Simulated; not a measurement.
`C#[C][GeH2][SbH2]` + `N=CO` → `C#COC=N` + `[GeH3][SbH2]`  (substitution at a C–Ge bond)

Gas-phase electronic energies from the program, PBE0-D4/def2-TZVP geometries. CBS: MP2 limit from def2 TZ/QZ plus the TZ coupled-cluster correction, frozen cores. This one scheme is used for every species. def2 core potentials past Kr. For Ge, Sb outer-core shells are correlated without core-valence functions, which leaves a few kJ/mol of doubt a bond. Scalar relativity is left out up to krypton. Each species was taken in one conformer, which may not be the lowest.

`C#[C][GeH2][SbH2]`:

Cartesian coordinates in Å:
```
C -1.584 -2.135 0.057
C -1.086 -1.058 0.272
Ge -0.249 0.628 0.537
Sb 1.286 1.049 -1.545
H -2.031 -3.086 -0.124
H -1.349 1.698 0.615
H 0.522 0.578 1.864
H 2.448 -0.038 -0.925
H 2.042 2.363 -0.753
```

`N=CO`:

Cartesian coordinates in Å:
```
N -0.425 -0.547 -0.771
C 0.109 0.290 0.001
O 0.371 0.011 1.281
H -0.549 -0.164 -1.702
H 0.421 1.309 -0.240
H 0.074 -0.898 1.432
```

`C#COC=N`:

```xyz
8

C    -0.764    1.767   -0.408
C     0.068    1.035    0.044
O     0.974    0.246    0.537
C     0.749   -1.127    0.404
N    -0.220   -1.689   -0.132
H    -1.487    2.441   -0.801
H     1.585   -1.647    0.860
H    -0.904   -1.027   -0.504
```

`[GeH3][SbH2]`:

```xyz
7

Ge    0.317    0.094   -0.906
Sb   -0.325   -1.027    1.374
H     0.058    1.609   -0.911
H     1.808   -0.160   -1.183
H    -0.505   -0.558   -2.031
H     0.455    0.219    2.244
H    -1.807   -0.178    1.413
```

```
            species  SCS-MP2/def2-QZVPP energy (Eh)
`C#[C][GeH2][SbH2]`                     -2394.61520
             `N=CO`                      -169.63912
          `C#COC=N`                      -245.59933
     `[GeH3][SbH2]`                     -2318.60124
```

**Question.** Work out ΔE.

**Answer.** ΔE = (-245.59933) + (-2318.60124) − (-2394.61520) − (-169.63912) = 0.05375 Eh = +33.7 kcal/mol. CCSD(T)/CBS gives +32.7 kcal/mol.

**Question.** What do rigid-rotor, harmonic-oscillator terms from PBE0-D4/def2-TZVP frequencies (298.15 K, 1 bar) make of the CCSD(T)/CBS value? (Estimate.)

**Answer.** The calculation gave: ΔZPE = -2.1 kcal/mol, ΔH = +30.3 kcal/mol, ΔS = -5 J/(mol·K), ΔG = +30.7 kcal/mol.

Largest T1 diagnostic among the species: 0.015.

From PBE to PBE0 (25 % exact exchange), in def2-TZVPP and without D4, ΔE moves by +1.6 kcal/mol. At CCSD(T), def2-SVP lies −4.8 kcal/mol from the extrapolated value and def2-TZVPP −0.3 kcal/mol.

Wall-clock times of runs on species here (6 to 9 atoms): PBE0-D4/def2-TZVPP single point (4 runs), 0.85 to 2.9 s each on 2 to 4 threads; CCSD(T)/def2-SVP single point (4 runs), 0.55 to 5.5 s each on 2 to 4 threads; PBE0-D4/def2-TZVP relaxation (4 runs), 8 to 26 s each on 2 to 4 threads; CCSD(T)/def2-TZVPP single point (4 runs), 8 to 91 s each on 2 to 4 threads; PBE0-D4/def2-TZVP vibrational analysis (4 runs), 23 s to 2.2 min each on 2 to 4 threads; CCSD(T)/def2-QZVPP single point, 9.2 min on 2 threads. They ran on various AMD EPYC and Arm Neoverse processors. The hosts were shared, so the times are rough. The program was a development build.
